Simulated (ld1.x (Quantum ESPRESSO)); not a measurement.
**Configuration tests for actinium (TM)**

ld1.x (Quantum ESPRESSO) 7.5 input, shortened:

```
&input
   title='Ac', zed=89., rel=1, dft='PZ', iswitch=3,
   config='[Rn] 5f0 6d0 7s0 7p0'
 /
 &inputp
   pseudotype=2, tm=.true., lloc=2,
   nlcc=.true., new_core_ps=.true., rcore=1.55
 /
4
6S  1  0   2.00   0.00  1.80  1.80  0.0
6P  2  1   6.00   0.00  2.45  2.45  0.0
5F  4  3   0.00   0.00  1.95  1.95  0.0
6D  3  2   0.00   0.00  4.20  4.20  0.0
 &test
   configts(1)='5f0 6s2 6p6 6d0 7s0 7p0'
 /
```

Energies are relative to the spin-unpolarised reference configuration 5f0 6s2 6p6 6d0 7s0 7p0; without spin polarisation the order of configurations can differ from experiment. Spin-polarised rows fill each open shell by Hund’s rule, majority spin first.

```tsv
valence configuration	charge	ΔE all-electron (eV)	error AE − PS (meV)
5f0 6s2 6p6 6d1 7s2 7p0	0	-35.249	+1313
5f0 6s2 6p6 6d1 7s1 7p0	+1	-28.790	+920
5f0 6s2 6p6 6d1 7s0 7p0	+2	-17.264	+2.7
5f0 6s2 6p6 6d1 7s1 7p1	0	-32.326	+823
5f0 6s2 6p6 6d1 7s0 7p1	+1	-25.120	+79
5f0 6s2 6p6 6d0 7s2 7p1	0	-33.758	+1639
5f0 6s2 6p6 6d1.5 7s1.5 7p0	0	-34.377	+979
5f0 6s2 6p6 6d1 7s1 7p0 (spin-polarised)	+1	-29.217	+904
```

(1) What are ΔE and the potential's error for 5f0 6s2 6p6 6d1 7s2 7p0 (spin-polarised)?

Answers

(1) ΔE = -35.333 eV all-electron; the error (AE − PS) is +1310 meV.

Run time: the run behind this needed 3.9 s of wall time on one thread (processor not recorded).
